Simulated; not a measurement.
Basis sets compared for GaH2(OEt) (C2H7GaO). The state is a singlet with charge 0. Geometry r2SCAN-D4/def2-SVP. The program on 4 threads of Intel Xeon on a shared host; times are rough, and most runs start from earlier orbitals.

```xyz
11

Ga   -0.623   -1.095   -1.865
H    -0.287   -0.963   -3.372
H    -1.240   -2.277   -1.052
O    -0.237    0.376   -0.929
C    -0.408    0.513    0.465
C     0.936    0.567    1.170
H    -0.966    1.450    0.655
H    -1.020   -0.313    0.887
H     0.808    0.743    2.251
H     1.485   -0.380    1.037
H     1.552    1.379    0.753
```

The 6-31G sets use Cartesian d functions. B3LYP takes the VWN-RPA correlation.

Binding counts from free atoms (Ga doublet, H doublet, O triplet, C triplet) in the same basis, without a counterpoise term.

```
                          level  functions  energy (Eh)  HOMO (eV)  LUMO (eV)  binding per atom (eV)  wall time
                      HF/STO-3G         40   -2053.6136      -7.22       5.40                      –      1.1 s
                       HF/6-31G         70   -2077.5321     -11.29       1.32                   2.51      2.2 s
                PBE-D4/def2-SVP        109   -2079.6559      -6.33      -1.89                   3.66      3.3 s
               PBE-D4/def2-TZVP        183   -2080.0824      -6.42      -1.97                   3.63        7 s
            r2SCAN-D4/def2-TZVP        183   -2080.4683      -6.68      -1.68                   3.60        8 s
                 B3LYP-D4/6-31G         70   -2080.1860      -7.35      -1.39                   3.53      3.8 s
             B3LYP-D4/def2-TZVP        183   -2080.6376      -7.61      -1.48                   3.58        7 s
               PBE0-D4/def2-SVP        109   -2079.7133      -7.76      -1.12                   3.61      5.5 s
PBE0-D4/def2-TZVP (with forces)        183   -2080.1357      -7.82      -1.20                   3.58       11 s
```

Task: Estimate the rows for PBE-D4/def2-TZVPD, r2SCAN-D4/def2-TZVPD, PBE0-D4/def2-TZVPD.

Result: 
| level | functions | energy (Eh) | HOMO (eV) | LUMO (eV) | binding per atom (eV) | wall time |
| --- | --- | --- | --- | --- | --- | --- |
| PBE-D4/def2-TZVPD | 231 | -2080.0842 | -6.45 | -2.01 | 3.63 | 7.5 s |
| r2SCAN-D4/def2-TZVPD | 231 | -2080.4698 | -6.70 | -1.70 | 3.60 | 12 s |
| PBE0-D4/def2-TZVPD | 231 | -2080.1372 | -7.84 | -1.24 | 3.58 | 9 s |
